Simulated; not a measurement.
Sm V, configuration [Xe] 4f4.

Method: Dirac Kohn-Sham, PBE, spin-unpolarised, spherical densities, finite nucleus; open shells fill j = l - 1/2 first; Fermi nuclear charge, rms radius 5.0819 fm; computed with a radial shooting solver on a logarithmic mesh with Libxc functionals.

Energy parts (eV):
| part | energy |
|---|---|
| total | -283837.46 |
| kinetic | 307747.76 |
| electron-nucleus | -692503.03 |
| Hartree | 107300.74 |
| exchange-correlation | -6382.93 |

Orbitals (lengths in bohr, moments of r in powers of bohr):
| orbital | occ. | eigenvalue (eV) | <r> | <r^2> | <1/r> |
|---|---|---|---|---|---|
| 1s1/2 | 2 | -46677.17 | 0.02274 | 0.0007049 | 68.81 |
| 2s1/2 | 2 | -7668.004 | 0.09650 | 0.01105 | 16.35 |
| 2p1/2 | 2 | -7271.021 | 0.08074 | 0.008050 | 16.33 |
| 2p3/2 | 4 | -6668.297 | 0.08736 | 0.009293 | 14.56 |
| 3s1/2 | 2 | -1722.587 | 0.2546 | 0.07419 | 5.944 |
| 3p1/2 | 2 | -1551.699 | 0.2442 | 0.06936 | 5.858 |
| 3p3/2 | 4 | -1429.692 | 0.2570 | 0.07656 | 5.411 |
| 3d3/2 | 4 | -1133.179 | 0.2287 | 0.06161 | 5.284 |
| 3d5/2 | 6 | -1106.696 | 0.2326 | 0.06363 | 5.172 |
| 4s1/2 | 2 | -384.3683 | 0.5772 | 0.3760 | 2.486 |
| 4p1/2 | 2 | -318.6879 | 0.5906 | 0.3968 | 2.381 |
| 4p3/2 | 4 | -291.6043 | 0.6189 | 0.4354 | 2.232 |
| 4d3/2 | 4 | -183.3090 | 0.6576 | 0.5011 | 2.019 |
| 4d5/2 | 6 | -178.4156 | 0.6675 | 0.5161 | 1.982 |
| 5s1/2 | 2 | -86.9472 | 1.344 | 2.021 | 0.9941 |
| 5p1/2 | 2 | -67.8863 | 1.474 | 2.442 | 0.8964 |
| 5p3/2 | 4 | -63.5476 | 1.545 | 2.683 | 0.8470 |
| 4f5/2 | 4 | -52.0569 | 0.8436 | 0.8916 | 1.508 |
| 4f7/2 | 0 | -51.3997 | 0.8513 | 0.9081 | 1.495 |

The highest occupied level is 4f5/2 at -52.057 eV. The density falls to 0.001 e/bohr^3 at r = 3.16 bohr.

Run time: the calculation behind this took 0.18 s of wall time on one thread (processor not recorded).
